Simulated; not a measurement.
The bohrium ion Bh2+, 105 electrons, occupied as [Rn] 5f13.5 6d4 7s1.5 (fractional occupations, a model configuration). Method: scalar-relativistic Kohn-Sham, PBE, spin-polarised, spherical densities, finite nucleus; open shells are filled with parallel spins first (spin-orbit coupling, left out, can overturn this in heavy ions); Fermi nuclear charge, rms radius 5.97 fm (estimated from 0.836 A^(1/3) + 0.57 fm); computed with a radial shooting solver on a logarithmic mesh with Libxc functionals.

X-ray form factor f0, the Fourier transform of the density (f0(0) = 105):

sin(theta)/lambda (1/angstrom),f0 (electrons)
0.05,103.874
0.1,100.795
0.15,96.460
0.2,91.575
0.25,86.617
0.3,81.827
0.4,73.074
0.5,65.536
0.6,59.167
0.8,49.324
1,42.234
1.25,35.759
1.5,30.765
2,22.922

The run behind this took 0.43 s on one thread (processor not recorded).
